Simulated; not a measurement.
Charge is removed step by step from the 7s level of Fm, starting from [Rn] 5f12 7s2. Calculated with a radial shooting solver on a logarithmic mesh with Libxc functionals: scalar-relativistic Kohn-Sham, r2SCAN, spin-unpolarised, spherical densities, finite nucleus; meta-GGA in the generalised Kohn-Sham scheme; Fermi nuclear charge, rms radius 5.89 fm (estimated from 0.836 A^(1/3) + 0.57 fm).

| removed (e) | E - E(0) (eV) | eigenvalue (eV) | E minus straight line (eV) |
|---|---|---|---|
| 0 | 0.000 | -4.129 | 0.000 |
| 0.25 | 1.188 | -5.391 | -0.487 |
| 0.5 | 2.696 | -6.689 | -0.654 |
| 0.75 | 4.532 | -8.012 | -0.493 |
| 1 | 6.700 | -9.352 | 0.000 |

Removing the whole electron costs 6.700 eV by Delta-SCF, against 4.129 eV from minus the eigenvalue at the starting occupation. Slater's transition state (half an electron removed) gives 6.689 eV. Integrating minus the eigenvalue over the occupation (Janak's theorem) gives 6.706 eV. In this scalar-relativistic scheme the density is built from large components alone, so the theorem holds only approximately. The mean slope of the eigenvalue, de/dn, is 5.22 eV per electron. Ionisation energy of Fm in the NIST Atomic Spectra Database: 6.5 eV (semi-empirical).

Beside tabulated values, note that spin-unpolarised runs miss the spin-polarisation part of the exchange energy of open shells, and scalar-relativistic runs lack spin-orbit coupling.

Timing: 5 timed runs behind this needed 0.21 to 0.24 s of wall time each (median 0.22 s), on one thread (processor not recorded).
